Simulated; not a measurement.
Species: Db3+. Configuration: [Rn] 5f14 6d2. All-electron calculation, scalar-relativistic Kohn-Sham, BLYP, spin-unpolarised, spherical densities, point nucleus. Program: a radial shooting solver on a logarithmic mesh with Libxc functionals.

Normalised radial functions P(r) = r R(r), r in bohr:

r,5d,6p,5f
0.001188,0.0001,0.0053,0.0000
0.001874,0.0003,0.0106,0.0000
0.002957,0.0010,0.0211,0.0000
0.004666,0.0031,0.0408,0.0000
0.007361,0.0099,0.0753,0.0001
0.01161,0.0302,0.1276,0.0006
0.01832,0.0861,0.1835,0.0029
0.02891,0.2169,0.1867,0.0131
0.04562,0.4403,0.0453,0.0523
0.0714,0.5996,-0.2053,0.1683
0.1126,0.2634,-0.2010,0.4123
0.1777,-0.6117,0.2582,0.6315
0.2804,-0.6059,0.1991,0.3352
0.4424,0.8631,-0.5044,-0.5865
0.698,1.3746,0.0117,-1.1565
1.101,0.5420,0.9572,-0.8439
1.738,0.0656,0.7369,-0.3283
2.741,0.0018,0.1851,-0.0657
4.325,0.0000,0.0122,-0.0048
6.824,0.0000,0.0001,-0.0001

5d: eigenvalue -208.13 eV, 2 radial nodes at r = 0.131, 0.346 bohr, <r> = 0.675 bohr, 90 % of the charge inside 0.977 bohr. 6p: eigenvalue -63.583 eV, 4 radial nodes at r = 0.0497, 0.141, 0.317, 0.695 bohr, <r> = 1.40 bohr, 90 % of the charge inside 2.01 bohr. 5f: eigenvalue -50.390 eV, 1 radial node at r = 0.338 bohr, <r> = 0.896 bohr, 90 % of the charge inside 1.39 bohr.

Timing: the run behind this took 0.22 s of wall time on one thread (processor not recorded).
